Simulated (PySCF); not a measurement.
# Electron correlation in Po⁺ (polonium, charge +1)

[Xe] 4f14 5d10 6s1 6p4, high-spin 4P determinant (an excited configuration). Calculation: PySCF 2.14, in aug-cc-pVTZ-PP with ECP60MDF (6s5p4d2f, 55 functions); scalar relativity through the core potential. Frozen: 5s2 5p6 5d10; 5 electrons correlated.

```
  level  correlation energy (mhartree)
   CCSD                         -95.21
    (T)                         -21.78
CCSD(T)                        -116.99
```

Diagnostics: T1 = 0.029, D1 = 0.0573, largest double amplitude 0.539.

Question: Is a single reference adequate?

Answer: Not fully. Spin-orbit coupling is strong in this species (close to jj coupling), so the high-spin LS determinant is a model state, not a physical level. A double-excitation amplitude exceeds 0.15, a sign of near-degeneracy.

Spin-orbit coupling is strong in this species, so the high-spin LS determinant is a model state.
